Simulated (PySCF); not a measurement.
2-methoxy-1,3-cyclohexadiene, C₇H₁₀O.
Geometry (PBE0-D3(BJ)/def2-SVP, Å), atoms numbered from 1 in this order:
```
atom  x, y, z in Å
C1     2.8689    0.3466   -0.1865
O2     1.7703    0.0524   -0.9975
C3     0.5478    0.0573   -0.4225
C4     0.2723    0.3111    0.8742
C5    -1.1624    0.3467    1.3269
C6    -2.0464   -0.6096    0.5308
C7    -1.7590   -0.5385   -0.9408
C8    -0.5264   -0.2377   -1.3740
H9     3.7610    0.3019   -0.8245
H10    2.7906    1.3568    0.2550
H11    2.9738   -0.3845    0.6358
H12    1.0575    0.5727    1.5852
H13   -1.5539    1.3792    1.2231
H14   -1.2303    0.1080    2.3995
H15   -3.1096   -0.4070    0.7322
H16   -1.8663   -1.6517    0.8644
H17   -2.5480   -0.7937   -1.6544
H18   -0.2666   -0.2286   -2.4352
```

Linear response at B3LYP/def2-SVPD (PySCF, frozen core in the response, non-relativistic).

Static isotropic polarisability: 87.86 au (13.02 Å³), principal values 64.5, 89.7, 109.4 au.

Task: What is the polarisability at 1064 nm and at the sodium D line?

Result: 88.83 au at 1064 nm (+1.1 %), 91.25 au at 589.3 nm (+3.9 %). The rise at 589.3 nm is 3.50 times that at 1064 nm; a pure ω² law gives 3.26. The lowest singlet lies at 277 nm, shorter than both wavelengths.

Task: What is the isotropic C6 coefficient between two such molecules, C6 = (3/π)∫α(iω)² dω?

Result: 3087 au (Eh·bohr⁶) by a ten-point quadrature over imaginary frequencies, which is 1840 eV·Å⁶ or 178 J·nm⁶/mol.

Task: Which effective excitation energy ω̄ makes London's formula C6 = (3/4)α²ω̄ exact here?

Result: ω̄ = 4·C6/(3α²) = 0.533 Eh = 14.5 eV. A one-pole form α(ω) = α/(1 − ω²/ω̄²) fitted to the 1064 nm value gives 11.1 eV.

Task: What molar refraction at the D line follows from R = (4π/3)·N_A·α′, with α′ the polarisability volume?

Result: α′ = 13.52 Å³ gives R = 34.11 cm³/mol, for isolated, non-vibrating species.

Task: How many electrons N does the Slater–Kirkwood formula C6 = (3/4)·√N·α^(3/2) need to give this C6?

Result: N = (4·C6/3)²/α³ = 25.0; the species has 60 electrons in all.

Task: What n − 1 at the D line would an ideal gas of it have at 273.15 K and 1 atm (2.6868 × 10¹⁹ cm⁻³), by n − 1 = 2π·N·α′?

Result: 22.83 × 10⁻⁴, a formal value whether or not that pressure can be reached.

Hardware: one thread, Arm Neoverse V2 (aarch64), no GPU, shared host with 32 logical CPUs at a one-minute load of 14. Cost: 54 s (with the writing of density and orbital grids), 0.94 GiB resident at most. This is the whole response run at B3LYP/def2-SVPD, SCF included.

One conformer stands for the species.
